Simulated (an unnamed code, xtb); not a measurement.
Final energies of [SiF(OH)2]+, multiplicity 1 in kcal/mol relative to the start "T-shaped, trans F/O", each level at its own relaxed geometry (xtb for GFN2-xTB, else the unnamed code in def2-TZVP; correlated levels with the program's default frozen cores; the unnamed code runs restricted). A star marks a level that ends at another structure (bonds, symmetry or shape) than MP2. An optimiser finds the nearest stationary point, so a lower structure may exist.

MP2 started from a stationary point reached with PBE0-D3(BJ)/def2-TZVP, and so inherits that basin.

The structure taken as zero, at frozen-core MP2/def2-TZVP:

```xyz
6

Si    -0.2968     0.0000     0.2015
F     -1.3043     0.0000     1.3613
O     -0.9185     0.0000    -1.2284
H     -0.4472     0.0000    -2.0767
O      1.2459     0.0000     0.4478
H      1.7209     0.0000     1.2944
```
Charge +1, spin multiplicity 1.

```json
[
 {"start": "trigonal planar", "ends at MP2 as": "same bonds, trigonal planar (C2v); against the zero: sorted bond angles differing by up to 8°; F–Si–O–H torsions 180° against 0/180°", "GFN2-xTB": "2.1*", "PBE0-D3(BJ)": "1.7", "MP2": "1.8"},
 {"start": "T-shaped, trans F/O", "ends at MP2 as": "same bonds, trigonal planar (Cs)", "GFN2-xTB": "0.0", "PBE0-D3(BJ)": "0.0", "MP2": "0.0"},
 {"start": "pyramidal, angles summing to 284°", "ends at MP2 as": "same bonds, trigonal planar (C2v); against the zero: another conformation, F–Si–O–H torsions 0° against 0/180°", "GFN2-xTB": "1.3", "PBE0-D3(BJ)": "0.2", "MP2": "0.2"}
]
```

* trigonal planar, GFN2-xTB: same bonds, planar with angles of 112°, 112° and 137° (C2v); against MP2: sorted bond angles differing by up to 14°.
